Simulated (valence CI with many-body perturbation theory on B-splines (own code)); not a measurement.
Which ion has this spectrum?

A relativistic CI+MBPT calculation for an atom or ion with 83 electrons gives these levels (cm⁻¹):

```csv
J,Parity,E,g
3/2,odd,0.0,1.52
3/2,odd,23244,1.34
5/2,odd,29190,1.20
1/2,odd,38119,0.67
3/2,odd,62058,1.27
1/2,even,93712,2.08
3/2,even,96677,0.79
5/2,even,100203,1.32
5/2,even,110324,1.37
1/2,odd,116429,0.67
3/2,even,117184,1.11
3/2,even,118576,1.68
1/2,even,119297,1.39
1/2,even,120594,2.16
```

The energies are calculated, with errors of perhaps 200 cm⁻¹, more in some levels.

Problem. Which is it?
A. Fr4+
B. Ra5+
C. At2+
D. Rn3+

Solution. C. At2+, ground level (6s^2 6p1/2^2 6p3/2) J=3/2.

Timing: the run behind this took 15 min on one thread of Intel Xeon at 2.3 GHz. The host was shared with other jobs, which can slow a run.
